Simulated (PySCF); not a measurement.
B(F)3(OH2) (BF3H2O), SMILES FB(F)F.O (of its parts, which are bonded in the computed structure), neutral, multiplicity 1. Atoms are numbered in the order given.

```xyz
7

B     -0.2865     0.0393     0.0000
F     -0.3172     0.7524    -1.1491
F     -0.3172     0.7524     1.1491
F     -0.9115    -1.1433     0.0000
O      1.4554    -0.4299     0.0000
H      1.8516    -0.0055     0.7782
H      1.8516    -0.0055    -0.7782
```
Charge 0, spin multiplicity 1.

Geometry optimised at B3LYP-D3(BJ)/def2-SVP.

Method: TDDFT-CAM-B3LYP/def2-SVPD (PySCF).

Vertical excitations. Isolated molecule, no solvent. State labels are in the subgroup Cs.

Computed UV-visible absorptions:
```
state  symmetry  energy (eV)  λ (nm)      f                                             main pairs
-----  --------  -----------  ------  -----  -----------------------------------------------------
S1           A'         9.06     137  0.055                                       HOMO−1→LUMO 89 %
S2           A"         9.69     128  0.000                                         HOMO→LUMO 93 %
S3           A'        10.30     120  0.028                                       HOMO−2→LUMO 88 %
S4           A"        10.32     120  0.003                                       HOMO−3→LUMO 85 %
S5           A"        10.81     115  0.005  HOMO−1→LUMO+1 54 %, HOMO−4→LUMO 25 %, HOMO−3→LUMO 9 %
S6           A'        10.84     114  0.053                                       HOMO−5→LUMO 83 %
S7           A"        11.01     113  0.025                   HOMO−4→LUMO 63 %, HOMO−1→LUMO+1 24 %
S8           A'        11.12     112  0.076                                       HOMO−6→LUMO 75 %
S9           A"        11.45     108  0.000                                       HOMO→LUMO+2 89 %
S10          A'        11.73     106  0.000                                       HOMO→LUMO+1 83 %
T1           A'         8.61     144      0                                       HOMO−1→LUMO 84 %
T2           A"         9.62     129      0                                         HOMO→LUMO 91 %
T3           A'        10.07     123      0                                       HOMO−2→LUMO 78 %
T4           A"        10.18     122      0                   HOMO−3→LUMO 76 %, HOMO−1→LUMO+1 12 %
```
Triplets are in the Tamm–Dancoff approximation, which puts them higher than full response would, so one can lie above its singlet here.
